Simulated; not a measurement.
Sn2+, 48 electrons, occupied as [Ar] 3d10 4s2 4p5 4d10 5s2 5p1 (not the ground configuration). Method: scalar-relativistic Kohn-Sham, HCTH/407, spin-polarised, spherical densities, finite nucleus; open shells are filled with parallel spins first (spin-orbit coupling, left out, can overturn this in heavy ions); Fermi nuclear charge, rms radius 4.6519 fm; computed with a radial shooting solver on a logarithmic mesh with Libxc functionals.

Normalised radial functions P(r) = r R(r), r in bohr:

r	5s down	5p down
0.004242	0.0659	0.0040
0.005613	0.0791	0.0066
0.007486	0.0927	0.0108
0.009984	0.1040	0.0175
0.01332	0.1092	0.0278
0.01776	0.1030	0.0431
0.02369	0.0788	0.0644
0.0316	0.0313	0.0912
0.04214	-0.0387	0.1195
0.05621	-0.1177	0.1396
0.07497	-0.1731	0.1345
0.09919	-0.1610	0.0869
0.1323	-0.0500	-0.0129
0.1764	0.1302	-0.1364
0.2353	0.2603	-0.2101
0.3139	0.1937	-0.1499
0.4186	-0.0864	0.0543
0.5584	-0.3666	0.2759
0.7447	-0.3478	0.3163
0.9933	0.0422	0.0824
1.325	0.5349	-0.3043
1.767	0.7884	-0.6135
2.338	0.6968	-0.6880
3.118	0.4195	-0.5534
4.159	0.1786	-0.3298
5.547	0.0351	-0.0929
7.398	0.0031	-0.0133

5s down: eigenvalue -28.347 eV, 4 radial nodes at r = 0.0363, 0.144, 0.388, 0.969 bohr, <r> = 2.14 bohr, 90 % of the charge inside 3.15 bohr. 5p down (empty): eigenvalue -19.509 eV, 3 radial nodes at r = 0.128, 0.392, 1.06 bohr, <r> = 2.62 bohr, 90 % of the charge inside 3.88 bohr.

Run time: the calculation behind this took 0.28 s of wall time on one thread (processor not recorded).
